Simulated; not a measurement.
Reaction (formal exchange of groups at the Si–S bond): `CS[SiH3]` + `CCSSC` → `CCSS[SiH3]` + `CSC`

Program: an electronic-structure code. Geometries: PBE0-D4/def2-TZVP. ΔE: electronic, gas phase. CCSD(T)/CBS is the MP2 limit (def2-TZVPP, def2-QZVPP) plus CCSD(T) − MP2 in def2-TZVPP, frozen cores. Functionals use def2-TZVPP. One conformer a species, not always the lowest.

`CS[SiH3]`:

Cartesian coordinates in Å:
```
C 0.132 -0.773 1.307
S -0.304 0.938 0.878
Si -0.145 0.807 -1.236
H -0.579 -1.478 0.877
H 0.088 -0.846 2.393
H 1.142 -1.015 0.978
H -0.479 2.152 -1.765
H -1.087 -0.207 -1.783
H 1.232 0.422 -1.648
```

`CCSSC`:

```xyz
13

C    -1.283   -0.316    1.612
C     0.130    0.141    1.328
S     1.100   -1.026    0.330
S     0.144   -1.045   -1.459
C     0.892    0.343   -2.339
H    -1.835   -0.453    0.681
H    -1.286   -1.263    2.154
H    -1.812    0.429    2.214
H     0.716    0.230    2.249
H     0.150    1.117    0.838
H     0.452    0.344   -3.339
H     1.970    0.209   -2.417
H     0.663    1.290   -1.851
```

`CCSS[SiH3]`:

```xyz
13

C     0.835    1.983   -0.432
C     0.247    1.125    0.666
S    -1.403    0.475    0.299
S    -1.041   -0.792   -1.285
Si   -0.711   -2.541   -0.096
H     1.821    2.353   -0.137
H     0.194    2.840   -0.646
H     0.954    1.406   -1.351
H     0.087    1.702    1.583
H     0.899    0.286    0.919
H    -0.356   -3.641   -1.032
H     0.410   -2.307    0.849
H    -1.937   -2.889    0.662
```

`CSC`:

```xyz
9

C    -0.290    0.998    0.892
S     0.723   -0.481    0.800
C     0.315   -1.014   -0.865
H     0.006    1.727    0.136
H    -0.134    1.434    1.879
H    -1.349    0.759    0.779
H     0.604   -0.263   -1.603
H     0.876   -1.929   -1.058
H    -0.751   -1.231   -0.960
```

```json
{"level": "BLYP-D4", "ΔE (kJ/mol)": "3.3"}
{"level": "PBE-QIDH", "ΔE (kJ/mol)": "2.5"}
```

(1) What does CCSD(T)/CBS give? (Best estimate.)

Largest T1 diagnostic among the species: 0.011.

Results:

(1) The program gave: +1.7 kJ/mol. The listed levels differ from it by 1.6, 0.8 kJ/mol.

Leaving LDA and LC-ωPBE aside and taking each functional with its dispersion term where it has one, the values, not all of them listed here, spread over 2.8 kJ/mol, from BHLYP-D4 to r2SCAN-D4.

CCSD(T)/CBS has its own doubt, a few kJ/mol and more with outer-core shells, so smaller differences from it don't rank the levels.

Wall-clock times of runs on species here (9 to 13 atoms): BLYP-D4/def2-TZVPP single point (4 runs), 1 to 7 s each; BHLYP-D4/def2-TZVPP single point (4 runs), 1.2 to 11 s each; r2SCAN-D4/def2-TZVPP single point (4 runs), 2.2 to 15 s each; PBE0-D4/def2-TZVP relaxation (4 runs), 6.5 to 96 s each; MP2/def2-QZVPP single point (4 runs), 6.5 to 70 s each; PBE0-D4/def2-TZVP vibrational analysis (4 runs), 39 s to 9.5 min each. They ran on 2 to 4 threads of various Arm Neoverse and Intel Xeon processors (where recorded). Some hosts were shared, and the program was a development build.
